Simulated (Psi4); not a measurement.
Input for Psi4:
```
memory 2 GB

molecule {
1 1
Si   -0.00000000    0.00000000    0.00000000
H    -0.99944666    2.12002037   -0.00280184
H     1.45896702   -0.12200863   -0.04882359
H    -0.83431286   -1.20300410    0.05057475
}

set {
  basis 6-31g
}

energy('r2scan')
print_variables()
```

Question: What does this run give for the number of basis functions, total energy, nuclear repulsion energy?

Answer: 
```
Quantity                         Result
-------------------------  ------------
number of basis functions            19
total energy               -290.7594 Eh
nuclear repulsion energy     13.8023 Eh
```
